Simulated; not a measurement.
One group Y is varied and pulled off as a radical: nanodot Si35H35(Y), monohydride site nearest the centre. Isolated molecules, 0 K electronic values unless said otherwise. Each species was relaxed from one start; no search for lower structures was made at this level. Strings in code marks are SMILES.

The HOMO–LUMO gap from two functionals at the same geometries (PBE-D3(BJ)/def2-SVP), both: PBE-D3(BJ)/def2-SVP and PBE0-D3(BJ)/def2-SVP.

```
species                                                                                      PBE-D3(BJ)/def2-SVP (eV)  PBE0-D3(BJ)/def2-SVP (eV)
-------------------------------------------------------------------------------------------  ------------------------  -------------------------
Y = ethyl (nanodot Si35H35(ethyl), monohydride site nearest the centre)                                          3.64                       5.20
Y = vinyl (nanodot Si35H35(vinyl), monohydride site nearest the centre)                                          3.61                       5.17
Y = allyl                                                                                                        3.52                       5.12
Y = trifluoromethyl (nanodot Si35H35(trifluoromethyl), monohydride site nearest the centre)                      3.64                       5.20
```

Over these rows, drawn at random from the members with no instability flagged (it was tested for open shells, ions and some series alone), PBE minus PBE0-D3(BJ): mean -1.57 eV, from -1.60 eV to -1.55 eV.
